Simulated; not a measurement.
Results of a calculation; reference values are marked as such.
Task: All-electron atom: the bohrium ion Bh+ in [Rn] 5f14 6d4 7s1 6f1 (not the ground configuration). Level of theory: Dirac Kohn-Sham, PBE, spin-unpolarised, spherical densities, finite nucleus; open shells fill j = l - 1/2 first; Fermi nuclear charge, rms radius 5.97 fm (estimated from 0.836 A^(1/3) + 0.57 fm) (a radial shooting solver on a logarithmic mesh with Libxc functionals). Some entries of the table are withheld. Estimate them.

| orbital | occ. | eigenvalue (hartree) | <r^2> (bohr^2) |
|---|---|---|---|
| 1s1/2 | 2 | -6220.215 | 0.0001652 |
| 2s1/2 | 2 | -1236.496 | 0.002367 |
| 2p1/2 | 2 | -1201.946 | 0.001554 |
| 2p3/2 | 4 | -893.6031 | 0.002704 |
| 3s1/2 | 2 | (1) | (2) |
| 3p1/2 | 2 | -310.4697 | 0.01364 |
| 3p3/2 | 4 | -236.7092 | 0.01962 |
| 3d3/2 | 4 | -210.6537 | 0.01443 |
| 3d5/2 | 6 | -197.3393 | 0.01597 |
| 4s1/2 | 2 | -91.08424 | 0.07005 |
| 4p1/2 | 2 | -83.09841 | 0.06836 |
| 4p3/2 | 4 | -62.48065 | 0.09293 |
| 4d3/2 | 4 | -49.99024 | 0.08905 |
| 4d5/2 | 6 | -46.50381 | 0.09623 |
| 4f5/2 | 6 | (3) | 0.08406 |
| 4f7/2 | 8 | (4) | 0.08727 |
| 5s1/2 | 2 | -22.68859 | 0.2769 |
| 5p1/2 | 2 | -19.22646 | 0.2902 |
| 5p3/2 | 4 | -13.56153 | 0.3935 |
| 5d3/2 | 4 | -8.50930 | (5) |
| 5d5/2 | 6 | -7.68864 | (6) |
| 6s1/2 | 2 | -4.06343 | (7) |
| 6p1/2 | 2 | -2.92049 | 1.473 |
| 5f5/2 | 6 | -1.90353 | 0.7960 |
| 6p3/2 | 4 | -1.90197 | 2.189 |
| 5f7/2 | 8 | -1.75343 | 0.8409 |
| 7s1/2 | 1 | -0.68637 | 7.628 |
| 6d3/2 | 4 | -0.67668 | 4.275 |
| 6d5/2 | 0 | -0.60537 | 4.856 |
| 7p1/2 | 0 | -0.45299 | 10.91 |
| 7p3/2 | 0 | -0.34025 | 16.40 |
| 7d3/2 | 0 | -0.15517 | (8) |
| 7d5/2 | 0 | -0.14965 | (9) |
| 6f5/2 | 1 | -0.09203 | 73.76 |
| 6f7/2 | 0 | -0.09184 | 74.22 |

Result: 
(1) 3s1/2 eigenvalue (hartree): -327.0852
(2) 3s1/2 <r^2> (bohr^2): 0.01551
(3) 4f5/2 eigenvalue (hartree): -30.06693
(4) 4f7/2 eigenvalue (hartree): -29.06197
(5) 5d3/2 <r^2> (bohr^2): 0.4568
(6) 5d5/2 <r^2> (bohr^2): 0.4961
(7) 6s1/2 <r^2> (bohr^2): 1.244
(8) 7d3/2 <r^2> (bohr^2): 47.04
(9) 7d5/2 <r^2> (bohr^2): 50.75

Run time: the run behind this took 0.27 s of wall time on one thread (processor not recorded).
